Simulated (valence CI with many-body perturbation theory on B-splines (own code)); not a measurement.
## Ts XXXVII: key properties

Calculated by relativistic CI+MBPT: three valence electrons over a frozen Dirac-Fock core [Xe] 4f14 5d10, radial functions for each j: 7 s, 7 p, 7 d, 7 f, 4 g, 2 h, with the one-electron correlation potential Σ1 (screened to all orders), the two-electron term Σ2, the three-electron term Σ3, Breit, model QED; selected single and double excitations, second order for the rest, scaled by the run's own slope (own B-spline code, finite nucleus).

No measured spectrum was set against this ion. As an estimate, large intervals hold to a few tenths of a per cent, small ones and those within an open d or f shell to about a per cent. Excitations out of the core, of the other parity, are not computed and may begin above about 180 eV (a cautious bound); beyond it only levels of the ground parity were kept, without lifetimes. The start configuration was taken from a lighter ion of the sequence.

Levels are named by their leading jj configuration (3d3/2^4 stands for four electrons in 3d with j = 3/2), which in mixed levels can hold well under half, so a name can repeat and another be missing.

Rates and lifetimes use the calculated energies. Strong lines usually hold to 10 to 20 %, long lifetimes can be off by a factor of two.

Question: What is the ground level?

Answer: (5f5/2^3) J=9/2, composition 58 % 5f3 4I° + 34 % 5f3 2H° + 6 % 5f3 2G°, g = 0.818.

Question: How well does LS coupling describe the low levels?

Answer: Among the lowest 20 levels the leading LS term, summed over configurations, holds 50 % on average. For single configurations the figures are 50 % in LS and 96 % in jj coupling. Terms mix most in the J = 9/2 level at 105880 cm⁻¹, where the leading one holds 35 %.

Question: Name the longest-lived excited levels whose lifetime is computed, and their main decay.

Answer: (5f5/2^3) J=5/2 at 50104 cm⁻¹ lives 210 ms, mostly by M1 to (5f5/2^3) J=3/2; (5f5/2^2 5f7/2) J=15/2 at 132980 cm⁻¹ lives 38.9 ms, mostly by M1 to (5f5/2^2 5f7/2) J=13/2; (5f5/2^2 5f7/2) J=13/2 at 117970 cm⁻¹ lives 3.21 ms, mostly by M1 to (5f5/2^2 5f7/2) J=11/2. The lifetime of (5f5/2^3) J=3/2 is too uncertain to give, and may be longer.

Question: Where does the other parity begin?

Answer: At (5f5/2^2 6s) J=7/2, 229640 cm⁻¹.

Question: What is the ionisation energy?

Answer: 1129.2 eV.

Run time: the run behind this took 1.7 min of wall time on one thread of Intel Xeon at 2.3 GHz. The host was shared with other jobs.
